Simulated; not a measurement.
Q: Coulomb parameter of the 5f shell of the thorium ion Th2+ in the model configuration [Rn] 5f1 6d1, as a second difference U = [E(n + 0.25) + E(n - 0.25) - 2 E(n)] / (0.25)^2 with all orbitals relaxed. "Bare": the charge of the atom changes with n. "Screened": the 6d shell takes up the change at fixed total charge, which measures U(5f,5f) + U(6d,6d) - 2 U(5f,6d). All-electron calculation, scalar-relativistic Kohn-Sham, PBE, spin-unpolarised, spherical densities, point nucleus. Program: a radial shooting solver on a logarithmic mesh with Libxc functionals. Estimate both.

A: U(bare) = 11.197 eV, U(screened by 6d) = 1.623 eV, against the Slater integral F0(5f,5f) = 15.121 eV with frozen orbitals.

Run times: 5 timed runs behind this took 0.19 s of wall time each, on one thread (processor not recorded).
